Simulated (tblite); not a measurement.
C$_{4}$H$_{12}$Al$_{2}$Cl$_{2}$, singlet, at a GFN2-xTB geometry (such geometries of metal compounds can be far from the true shape); GFN1-xTB (tblite).

Here is a job for tblite.
```
$ tblite run mol.xyz --method gfn1 --charge 0 --spin 0 --efield 0,0,0.1 --json tblite.json --no-restart

# file mol.xyz
20

Al     1.59855021    -0.03057342     0.00463973
Al    -1.61336897     0.00155528     0.00472869
Cl     0.00730989     1.52778200    -0.00386661
C      2.38994334    -0.03138009     1.82767589
H      3.01198163    -0.91511633     2.00075804
H      1.65590790    -0.00931276     2.64193694
H      3.04860191     0.82815613     1.98619874
C      2.39136942    -0.04096536    -1.81766362
H      3.03769748    -0.90968650    -1.97628823
H      3.02606840     0.83393915    -1.98983279
H      1.65737695    -0.05205210    -2.63217812
Cl    -0.02252944    -1.55679699     0.01129102
C     -2.40511627     0.01706090     1.82747850
H     -3.05291727    -0.84874171     1.99646093
H     -3.03850518     0.89483573     1.98887797
H     -1.67145784     0.01452920     2.64233703
C     -2.41044237    -0.00295990    -1.81567932
H     -3.06130128    -0.86906598    -1.97091707
H     -1.68028514    -0.01779180    -2.63347751
H     -3.04222996     0.87439109    -1.98547169
```

It wrote (shortened):

```
xTB calculator
 | screened Coulomb repulsion
 | Coulomb electrostatics
 |  * isotropic Klopman-Ohno-Mataga-Nishimoto electrostatics
 |  * onsite third-order electrostatics
 | DFT-D3(BJ) dispersion correction
 | Interactions (1)
 | [1] electric field

halogen bonding energy    0.0000000000000E+00 Eh
repulsion energy          2.3218862658028E-01 Eh
dispersion energy        -1.0046037882410E-02 Eh
interaction energy        0.0000000000000E+00 Eh
number of electrons       4.8000000000000E+01 e
integral cutoff           4.0000000000000E+01 bohr

------------------------------------------------------------
  cycle        total energy    energy error   density error
------------------------------------------------------------
      1     -26.15255473912  -2.6374697E+01   3.5115892E-01
      2     -26.16883082708  -1.6276088E-02   2.0139104E-01
      3     -26.16873017794   1.0064914E-04   2.2038482E-02
      4     -26.16924483306  -5.1465512E-04   2.6367559E-03
      5     -26.16925685398  -1.2020918E-05   6.7445781E-04
      6     -26.16925777758  -9.2360442E-07   1.0509333E-04
      7     -26.16925780262  -2.5042965E-08   2.5366854E-05
      8     -26.16925780482  -2.1974493E-09   7.2538351E-06
------------------------------------------------------------

electronic energy        -2.6391400393519E+01 Eh
total energy             -2.6169257804821E+01 Eh

Post processing:
 | Mayer-Wiberg bond orders

[Info] JSON dump of results written to 'tblite.json'
```
